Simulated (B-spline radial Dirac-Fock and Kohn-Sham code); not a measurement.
# Run log: Th⁶⁺

ΔSCF core binding energies without Breit or QED terms, calculated with a B-spline atomic structure program. Keys: rel is the Hamiltonian (dirac, or spin-free x2c and nr, where L3 and M5 stand for the whole 2p and 3d shells), method is hf or an exchange,correlation pair (spin-unpolarised, also for the hole states), nuc the nuclear model, radius_factor scales its radius, rmax is the box in bohr, h the logarithmic mesh step, order the B-spline order, points the quadrature points per cell, c_factor scales the speed of light, and damp, ndamp, maxit and tol steer the iteration. The run stops when the commutator error falls below 10·tol·max(1, Z/10), or the numerical noise floor, and the energy has settled to about 1e-8 Ha; the virial ratio is −V/T.

Input (task.json):

```json
{"items": [{"Z": 90, "q": 6, "cfg": [[1, 0, 2], [2, 0, 2], [2, 1, 6], [3, 0, 2], [3, 1, 6], [3, 2, 10], [4, 0, 2], [4, 1, 6], [4, 2, 10], [4, 3, 14], [5, 0, 2], [5, 1, 6], [5, 2, 10], [6, 0, 2], [6, 1, 4]], "A": 232, "rrms": 5.7848, "do": "settings", "holes": ["K", "L3", "M5"],
  "settings": [{"rel": "dirac", "method": "hf", "nuc": "fermi", "radius_factor": 1.0, "rmax": 45.0, "h": 0.3, "order": 6, "points": 10, "c_factor": 1.0, "maxit": 60, "damp": 0.5, "ndamp": 3, "tol": 1e-08}]}]}
```

Command: `python xray2_run.py task.json out`

Ground-state iterations:

```
iter   energy (Ha)        error
   1   -26493.99151632  3.18e+00
   2   -26502.46389434  3.20e-01
   3   -26503.27481978  1.05e-01
   4   -26503.35060116  3.83e-02
   5   -26503.36268224  8.90e-03
   6   -26503.36337617  2.43e-03
   7   -26503.36342567  2.43e-04
   8   -26503.36342653  3.88e-05
   9   -26503.36342654  1.17e-06
  10   -26503.36342654  1.91e-07
```

The ground state converged in 10 iterations, with total energy -26503.36343 Ha, virial ratio 1.82736 and highest orbital energy -82.60 eV. ΔSCF binding energies: K (1s) 110399.3 eV, L3 (2p3/2) 16429.2 eV, M5 (3d5/2) 3414.2 eV.
